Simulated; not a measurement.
Ac+, configuration [Rn] 7s2. Method: Dirac Kohn-Sham, Slater X-alpha with alpha = 0.804, spin-unpolarised, spherical densities, point nucleus; computed with a radial shooting solver on a logarithmic mesh with Libxc functionals.

Spin-orbit splittings of the eigenvalues, e(l+1/2) - e(l-1/2), with zeta = 2 splitting/(2l+1) and mean radii in bohr:

shell	occ.	splitting (eV)	zeta (eV)	<r> j=l-1/2	<r> j=l+1/2
2p	6	3263	2175	0.04826	0.05808
3p	6	746.0	497.3	0.1452	0.1630
3d	10	154.2	61.69	0.1407	0.1460
4p	6	191.8	127.8	0.3356	0.3715
4d	10	35.65	14.26	0.3696	0.3805
4f	14	9.039	2.583	0.3737	0.3793
5p	6	43.51	29.01	0.7435	0.8234
5d	10	6.341	2.536	0.9367	0.9660
6p	6	7.137	4.758	1.774	2.000

The calculation behind this took 0.24 s (wall time) on one thread (processor not recorded).
